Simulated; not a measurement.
Task: Charge is removed step by step from the 6p down level of neutral copernicium, starting from [Hg] 5f14 6p(up 3, down 3) 6d10 7s2. Level of theory: scalar-relativistic Kohn-Sham, SCAN, spin-polarised, spherical densities, finite nucleus; meta-GGA in the generalised Kohn-Sham scheme; Fermi nuclear charge, rms radius 6.07 fm (estimated from 0.836 A^(1/3) + 0.57 fm) (a radial shooting solver on a logarithmic mesh with Libxc functionals). At the starting occupation the eigenvalue is -61.304 eV. Estimate the energy to remove one whole electron from this level, the eigenvalue at the end, and how far E(n) bends from a straight line.

Result: Delta-SCF 67.292 eV; final eigenvalue -74.038 eV; the deviation from the straight line is -1.598 eV at 0.5 electron removed, the largest on the grid computed. Slater's transition state (half an electron removed) gives 67.295 eV. Integrating minus the eigenvalue over the occupation (Janak's theorem) gives 67.413 eV. In this scalar-relativistic scheme the density is built from large components alone, so the theorem holds only approximately. The mean slope of the eigenvalue, de/dn, is 12.7 eV per electron.

Timing: 11 timed runs behind this took 0.4 to 0.43 s of wall time each (median 0.43 s), on one thread (processor not recorded).
